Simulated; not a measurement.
Coupled-cluster diagnostics for C₆H₂₂Si₆, a cluster cut from zinc blende SiC (hydrogen-capped).

Geometry of the singlet (PBE-D4/def2-SVP):

```
atom    x (Å)    y (Å)    z (Å)
 Si1   1.8401  -2.0229   1.9463
 Si2  -2.2279  -0.4334   0.7551
 Si3   3.1745   0.6604   0.8704
 Si4  -0.9271   2.1857  -0.2952
 Si5   0.6390  -0.5507  -0.5828
 Si6  -3.4521   0.9947  -1.7955
  C7   3.4271  -1.0019   1.7492
  C8  -0.5858   0.4716   0.4492
  C9   0.9995  -2.2130   0.2578
 C10  -3.1424  -0.6446  -0.8915
 C11   2.2847   0.3729  -0.7788
 C12  -1.8386   1.9821  -1.9444
 H13   0.9071  -1.3161   2.8982
 H14   2.1529  -3.3743   2.5402
 H15  -3.0813   0.3757   1.6997
 H16  -1.9857  -1.7746   1.4041
 H17   2.3400   1.5646   1.7434
 H18   4.5003   1.3456   0.6472
 H19  -1.7844   2.9860   0.6534
 H20   0.3606   2.9489  -0.4907
 H21   0.0344  -0.7969  -1.9468
 H22  -4.4528   1.8057  -1.0114
 H23  -4.0380   0.7377  -3.1625
 H24   3.8909  -0.8333   2.7449
 H25   4.1542  -1.6012   1.1568
 H26  -0.1119   0.6355   1.4449
 H27   0.0625  -2.7984   0.3733
 H28   1.6688  -2.8044  -0.4058
 H29  -4.1132  -1.1560  -0.7158
 H30  -2.5412  -1.3086  -1.5505
 H31   2.1225   1.3469  -1.2878
 H32   2.9486  -0.2286  -1.4386
 H33  -2.0590   2.9828  -2.3745
 H34  -1.1661   1.4624  -2.6615
```

Correlated methods freeze 36 core orbitals.

Problem. Estimate the CCSD(T) correlation energy, the shares of MP2 and (T), T1 and the reference's ⟨S²⟩ for: charge 0, singlet, own geometry in def2-SVP; and the rough time on 2 threads of AMD EPYC 7R13 on a shared host and a share (18 GiB) of an NVIDIA H100 80GB HBM3.

Solution. 
```csv
state,basis,correlation (eV),MP2 share (%),(T) share (%),T1,⟨S²⟩ (pure),wall time
"charge 0, singlet, own geometry",def2-SVP,-45.250,86.9,3.3,0.011,0.00 (0.00),20 s
```
Customary marks for T1 are 0.02 (closed shells), 0.045 (open shells) and about 0.05 (3d metals). T1 stays under 0.02 throughout.
